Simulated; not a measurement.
The numbers below are computed, except where a source is named.
All-electron atom: Co2+ in [Ne] 3s1.75 3p6 3d7.25 (fractional occupations, a model configuration). Level of theory: scalar-relativistic Kohn-Sham, LDA (Slater exchange, VWN5 correlation), spin-unpolarised, spherical densities, point nucleus (a radial shooting solver on a logarithmic mesh with Libxc functionals).

Local quantities along the radius. ELF = 1/(1 + alpha^2) is the electron localisation function; alpha = (tau - tau_W)/tau_unif compares the Pauli kinetic energy density with that of the uniform gas. tau is taken from the large components.

```
   r/bohr * ELF (the largest magnitude, 1, reaches the edge; | marks zero)
 0.004791 |                                                      *
 0.005489 |                                                      *
 0.006289 |                                                      *
 0.007205 |                                                      *
 0.008254 |                                                      *
 0.009457 |                                                      *
  0.01083 |                                                      *
  0.01241 |                                                      *
  0.01422 |                                                      *
  0.01616 |                                                      *
  0.01852 |                                                      *
  0.02122 |                                                      *
  0.02431 |                                                      *
  0.02785 |                                                     *
   0.0319 |                                                     *
  0.03655 |                                                    *
  0.04188 |                                                  *
  0.04798 |                                              *
  0.05497 |                                       *
  0.06298 |                             *
  0.07157 |                     *
    0.082 |               *
  0.09395 |               *
   0.1076 |                  *
   0.1233 |                          *
   0.1413 |                                  *
   0.1619 |                                        *
   0.1854 |                                           *
   0.2125 |                                            *
   0.2434 |                                         *
   0.2766 |                                 *
    0.317 |                    *
   0.3631 |           *
    0.416 |          *
   0.4766 |                *
   0.5461 |                            *
   0.6256 |                                     *
   0.7168 |                                        *
   0.8212 |                                         *
   0.9408 |                                       *
    1.078 |                                  *
    1.225 |                           *
    1.404 |                  *
    1.608 |          *
    1.842 |     *
    2.111 |  *
    2.418 | *
     2.77 |*
    3.174 *
    3.636 *
    4.166 *
    4.735 *
    5.425 *
```

On this mesh the ELF has minima near r = 0.094, 0.42 bohr, which separate the shells, and maxima near 0.21 (0.81), 0.82 (0.76).

Timing: the calculation behind this took 0.13 s on one thread (processor not recorded).
